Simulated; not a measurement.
Reaction (substitution at a C–O bond): `[CH3][Al-]1([CH3])[O]C=CC=[O+]1` + NH₃ → `N/C=C/C=O` + `[CH3][Al]([CH3])[OH]`

Calculated with an electronic-structure code (gas phase, PBE0-D4/def2-TZVP geometries, no zero-point term in ΔE). CBS: MP2 limit from def2 TZ/QZ plus the TZ coupled-cluster correction, frozen cores. This one scheme is used for every species. DFT in def2-TZVPP. One conformer a species, not always the lowest.

`[CH3][Al-]1([CH3])[O]C=CC=[O+]1`:

```xyz
17

C     0.145   -0.785    2.267
Al    0.166   -0.656    0.319
C     0.599   -2.155   -0.855
O    -1.432    0.110   -0.251
C    -1.568    1.248   -0.782
C    -0.545    2.155   -1.039
C     0.778    1.874   -0.716
O     1.198    0.811   -0.177
H     1.121   -1.084    2.662
H    -0.578   -1.531    2.614
H    -0.119    0.164    2.743
H     0.550   -1.880   -1.914
H    -0.088   -2.995   -0.708
H     1.608   -2.536   -0.667
H    -2.591    1.528   -1.057
H    -0.785    3.103   -1.499
H     1.539    2.629   -0.940
```

NH₃:

Cartesian coordinates in Å:
```
N -0.133 -0.248 -0.015
H -0.523 0.428 -0.660
H -0.194 0.156 0.912
H 0.851 -0.337 -0.237
```

`N/C=C/C=O`:

Cartesian coordinates in Å:
```
N 1.765 -0.181 -0.538
C 0.453 0.104 -0.447
C -0.374 -0.185 0.580
C -1.758 0.206 0.500
O -2.601 0.008 1.346
H 2.239 -0.671 0.198
H 2.293 0.063 -1.353
H 0.045 0.627 -1.310
H -0.035 -0.704 1.470
H -2.026 0.734 -0.446
```

`[CH3][Al]([CH3])[OH]`:

Cartesian coordinates in Å:
```
C 0.930 0.452 1.535
Al -0.363 0.173 0.109
C 0.022 -0.796 -1.543
O -1.906 0.852 0.362
H 1.862 0.882 1.153
H 1.201 -0.497 2.012
H 0.543 1.115 2.312
H 0.377 -0.107 -2.318
H -0.857 -1.304 -1.950
H 0.808 -1.544 -1.403
H -2.619 0.773 -0.268
```

```tsv
level	ΔE (eV)
revPBE	0.96
HF/def2-SVP	1.39
HF/CBS(def2)	1.24
MP2/CBS(def2)	1.16
```

Q: What does CCSD(T)/CBS give? (An estimate is asked.)

A: The calculation gave: +1.23 eV. The listed levels differ from it by -0.27, 0.16, 0.01, -0.07 eV.

Largest T1 diagnostic among the species: 0.016.

From BLYP to BHLYP (50 % exact exchange), in def2-TZVPP and without D4, ΔE moves by +0.22 eV. Leaving LDA and LC-ωPBE aside and taking each functional with its dispersion term where it has one, the values, not all of them listed here, spread over 0.19 eV, from PBE-D4 to BHLYP-D4. LDA lies +0.15 eV from PBE without D4. The D4 term adds +0.16 eV with B3LYP and +0.09 eV with PBE0; it sums over pairs of atoms, weighted by their polarisabilities, and B3LYP, whose exchange is more repulsive, gets the larger term.

B3LYP here is the variant with VWN-RPA as its local correlation; programs differ in this.

CCSD(T)/CBS has its own doubt, a few kJ/mol and more with outer-core shells, so smaller differences from it don't rank the levels.

Wall times of runs on species here (4 to 17 atoms): PBE-D4/def2-TZVPP single point (4 runs), 1.1 to 5.5 s each on 2 to 4 threads, plus one NVIDIA H100 GPU for one of the runs; PBE0-D4/def2-TZVPP single point (4 runs), 0.46 to 6.5 s each on 2 to 4 threads, plus one NVIDIA H100 GPU for one of the runs; PBE0-D4/def2-TZVP relaxation (4 runs), 2.4 s to 1.9 min each on 2 to 4 threads, plus one NVIDIA H100 GPU for one of the runs; PBE0-D4/def2-TZVP vibrational analysis (3 runs), 7.5 s to 4.7 min each on 2 threads. They ran on AMD EPYC 7R13 or Arm Neoverse V2 (where recorded). Some hosts and some GPUs were shared, so the times are rough. The program was a development build.
